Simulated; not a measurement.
Computed with an electronic-structure code on PBE0-D4/def2-TZVP structures; ΔE is electronic, products minus reactants. CCSD(T)/CBS is the MP2 limit (def2-TZVPP, def2-QZVPP) plus CCSD(T) − MP2 in def2-TZVPP, frozen cores. This one scheme is used for every species. DFT in def2-TZVPP. B3LYP here is the variant with VWN-RPA as its local correlation; programs differ in this. One conformer a species, not always the lowest.

Consider the ligand exchange at the Si–C bond: `O=C[SiH](O)S` + PH₃ → `O[SiH](P)S` + `C=O`.

| level | ΔE (kJ/mol) | difference from CCSD(T)/CBS |
| --- | --- | --- |
| r2SCAN-D4 | -30.7 | 1.5 |
| PBE0-D4 | -35.8 | -3.6 |
| ωB97X-V | -29.6 | 2.6 |
| B3LYP | -26.0 | 6.2 |
| SCS-MP2/def2-TZVPP | -30.7 | 1.5 |
| HF/def2-QZVPP | -27.7 | 4.5 |
| MP2/def2-QZVPP | -35.5 | -3.3 |
| SCS-MP2/def2-QZVPP | -32.1 | 0.1 |
| MP2/CBS(def2) | -36.7 | -4.5 |
| CCSD/CBS(def2) | -32.0 | 0.2 |
| CCSD(T)/CBS | -32.2 | 0 |

Largest T1 diagnostic among the species: 0.015.

The D4 term adds −3.0 kJ/mol with B3LYP and −1.6 kJ/mol with PBE0; it sums over pairs of atoms, weighted by their polarisabilities, and B3LYP, whose exchange is more repulsive, gets the larger term.

CCSD(T)/CBS has its own doubt, a few kJ/mol and more with outer-core shells, so smaller differences from it don't rank the levels.

Wall-clock times of runs on species here (4 to 9 atoms): PBE0-D4/def2-TZVPP single point (4 runs), 0.35 to 4.7 s each; CCSD(T)/def2-TZVPP single point (4 runs), 1 s to 2 min each. They ran on 2 to 4 threads of Arm Neoverse V1 or Intel Xeon Platinum 8488C (where recorded). Some hosts were shared, so the times are rough. The program was a development build.
